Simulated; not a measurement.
Species: neutral split-vacancy SnV centre in a very small H-ended diamond cluster (C24H30Sn), charge 0, gas phase. Level: CAM-B3LYP-D3(BJ)/def2-SVP // PBE-D3(BJ)/def2-SVP. def2 core potentials replace the inner electrons of Sn. 1 Ha = 627.51 kcal/mol.

```tsv
state	geometry	total energy (Ha)	<S²>
restricted singlet	restricted singlet	-1145.54904	0.00
broken-symmetry singlet	restricted singlet	-1145.57045	1.00
triplet	triplet	-1145.58673	2.04
```

Question: How much does spin polarisation lower the singlet? Give singlet minus triplet from the broken-symmetry energy, then after Yamaguchi's approximate spin projection, and say which state lies lower.

Answer: Restricted minus broken-symmetry singlet: 13.4 kcal/mol. Broken-symmetry singlet minus triplet: 10.22 kcal/mol. The projection scales this by <S²>T / (<S²>T − <S²>BS) = 2.04 / 1.04 = 1.96, which gives 20.0 kcal/mol, so the triplet lies lower at this level. The projection assumes that the triplet alone contaminates the singlet, and the two geometries differ; the broken-symmetry state wasn't relaxed, which puts the singlet too high.
